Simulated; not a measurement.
Results of a calculation; reference values are marked as such.
Species: the berkelium ion Bk3+. Configuration: [Rn] 5f8. Level of theory: Dirac Kohn-Sham, LDA (Slater exchange, Perdew-Wang correlation), spin-unpolarised, spherical densities, finite nucleus; open shells are shared between the two j in proportion to 2j + 1; Fermi nuclear charge, rms radius 5.82 fm (estimated from 0.836 A^(1/3) + 0.57 fm) (a radial shooting solver on a logarithmic mesh with Libxc functionals). Some entries of the table are withheld. Estimate them.

orbital     occ.  eigenvalue (eV)  <r> (bohr)  <r^2> (bohr^2)
1s1/2          2        -131633.4     0.01261       0.0002252
2s1/2          2        -25117.37     0.05206        0.003285
2p1/2          2        -24305.44     0.04178        0.002231
2p3/2          4        -19314.59     0.05271        0.003389
3s1/2          2        -6468.004      0.1359         0.02130
3p1/2          2        -6088.910      0.1271         0.01899
3p3/2          4        -4923.194      0.1467         0.02504
3d3/2          4        -4318.811      0.1261         0.01865
3d5/2          6        -4089.537      0.1318         0.02025
4s1/2          2        -1717.953      0.2939         0.09766
4p1/2          2        -1542.755      0.2910             (1)
4p3/2          4        -1230.499      0.3290             (2)
4d3/2          4        -950.9766      0.3235          0.1206
4d5/2          6        -894.6340      0.3346          0.1287
4f5/2          6              (3)      0.3190          0.1186
4f7/2          8              (4)      0.3243          0.1224
5s1/2          2        -412.4192      0.6015          0.4048
5p1/2          2        -341.1808      0.6211          0.4335
5p3/2          4        -262.0331      0.7016          0.5528
5d3/2          4        -157.1660      0.7725          0.6779
5d5/2          6        -145.3586      0.8004          0.7277
6s1/2          2         -82.1629       1.316           1.934
6p1/2          2         -60.7896       1.456             (5)
6p3/2          4         -47.6932       1.691             (6)
5f5/2    3.42857         -32.6919       1.147           1.591
5f7/2    4.57143         -31.1079       1.179           1.685

Answer. 
(1) 4p1/2 <r^2> (bohr^2): 0.09659
(2) 4p3/2 <r^2> (bohr^2): 0.1230
(3) 4f5/2 eigenvalue (eV): -526.0852
(4) 4f7/2 eigenvalue (eV): -510.7506
(5) 6p1/2 <r^2> (bohr^2): 2.380
(6) 6p3/2 <r^2> (bohr^2): 3.208

Run time: the calculation behind this took 0.25 s of wall time on one thread (processor not recorded).
